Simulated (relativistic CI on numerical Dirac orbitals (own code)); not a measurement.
What each ingredient does to the levels of Fm43+

Base calculation: Dirac-Coulomb-Breit CI, orbitals from a KLI potential per configuration, a model potential for QED, unscaled Slater integrals.

Configuration list (outside the closed core [Ar] 3d10): 4s²4p⁶4d¹⁰4f¹¹, 4s²4p⁶4d⁹4f¹², 4s²4p⁶4d¹⁰4f¹⁰5s, 4s²4p⁶4d⁸4f¹³, 4s²4p⁶4d¹⁰4f⁹5s², 4s²4p⁶4d¹⁰4f¹⁰5p, 4s²4p⁵4d¹⁰4f¹², 4s²4p⁶4d¹⁰4f¹⁰5d, 4s²4p⁴4d¹⁰4f¹³, 4s4p⁶4d¹⁰4f¹², 4s²4p⁵4d⁹4f¹³, 4p⁶4d¹⁰4f¹³, 4s4p⁶4d⁹4f¹³, 4s4p⁶4d¹⁰4f¹¹5s, 4s4p⁵4d¹⁰4f¹³, 4p⁶4d¹⁰4f¹²5s. Levels of other configurations are missing.

Variants: (1) valence Slater integrals scaled by 0.9; (2) QED terms removed; (3) Breit term removed. Shifts of the energy above 4s²4p⁶4d¹⁰4f¹¹ ⁴I°15/2, in cm⁻¹, for the lowest level and the first level of each name with at least 55 % of one term (blank where a level changes its place among those of its configuration and J or its character, or is not in the variant):

```tsv
Level	Base	Δ(1)	Δ(2)	Δ(3)
4s²4p⁶4d¹⁰4f¹¹ ⁴I°15/2	0	0	0	0
4s²4p⁶4d¹⁰4f¹¹ ²D°5/2	114052	-9966	-11	-5546
4s²4p⁶4d¹⁰4f¹¹ ⁴I°13/2	149238	+1081	-546	+3538
4s²4p⁶4d¹⁰4f¹¹ ⁴F°7/2	200981	-3767	-536	+364
4s²4p⁶4d¹⁰4f¹¹ ²K°15/2	209758	-5711	-526	+5398
4s²4p⁶4d¹⁰4f¹¹ ⁴G°9/2	225502	-5910	-548	+455
4s²4p⁶4d¹⁰4f¹¹ ²P°1/2	243361	-7425	-539	-810
4s²4p⁶4d¹⁰4f¹¹ ²I°13/2	250872	-8998	-547	+4748
4s²4p⁶4d¹⁰4f¹¹ ²L°17/2	266985	-11446	-537	+7717
4s²4p⁶4d¹⁰4f¹¹ ⁴D°7/2	268817	-9646	-561	-424
4s²4p⁶4d¹⁰4f¹¹ ⁴I°11/2	320946	-389	-1077	+7337
4s²4p⁶4d¹⁰4f¹¹ ²G°7/2	347214	-15913	-652	+1267
4s²4p⁶4d¹⁰4f¹¹ ²K°13/2	386380	-7208	-1075	+9648
4s²4p⁶4d¹⁰4f¹¹ ²L°15/2	415304	-10192	-1084	+11238
4s²4p⁶4d¹⁰4f¹¹ ⁴D°1/2	426997	-9919	-1091	+4333
4s²4p⁶4d¹⁰4f¹¹ ²F°5/2	437845		-693	
4s²4p⁶4d¹⁰4f¹⁰5s ⁶I17/2	2582747	+4660	-13714	-12195
4s²4p⁶4d¹⁰4f¹⁰5s ⁶I15/2	2736190	+5587	-14253	-9002
```

At this charge energies of transitions that change n are usually good to better than 1 %, and those within a shell (Δn = 0) to a few per cent.

Ionisation energy from the two ground configurations alone: base 2131.84 eV; valence Slater integrals scaled by 0.9 2132.28 eV; Breit term removed 2132.3 eV. The NIST ASD value (theoretical) is 2030 eV. The gap of more than 2 % comes from missing correlation, or from a tabulated value that is itself an estimate.

LS names give the leading component of a level, which can be under half, so a name can repeat, a term be missing and a line seem to break the LS rules.

Time and hardware: 4 timed runs behind this took 2.1 to 2.5 s of wall time each, on one thread (processor not recorded).
